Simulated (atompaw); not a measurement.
## Pseudopotential generation for francium: PAW (atompaw), PBEsol, scalar-relativistic.

atompaw 4.2.0.5 input, output lines left out:

```
Fr 87
GGA-PBESOL scalarrelativistic loggrid 2001 logderivrange -4 5 226
7 7 5 4 0 0
7 0 1
7 1 0
0 0 0
c
c
c
c
c
v
v
c
c
c
c
v
v
c
c
c
c
2
3.00 2.70 2.35 1.50
n
n
y
0.15
y
2.35
n
custom polynom vanderbiltortho gaussian
3 0 troulliermartins
2.65
2.45
2.80
3.00
3.00
3.00
```

All-electron outer shells of the reference configuration (PBEsol, scalar-relativistic, ld1.x):

```tsv
shell	level (eV)	outermost node (bohr)	outermost maximum (bohr)
5d	-57.61	0.47	0.90
6s	-28.53	0.88	1.58
6p	-12.24	1.01	1.93
7s	-2.17	2.12	4.58
7p	-0.58	2.81	6.92
```

Problem. Does this generation succeed?

Solution. No. atompaw 4.2.0.5 stopped with "atompaw: The overlap operator has at least one negative eigenvalue!": the overlap operator built from these waves and projectors is not positive definite.

Time and hardware: the atompaw run behind this lasted 31 s of wall time on one thread (processor not recorded).
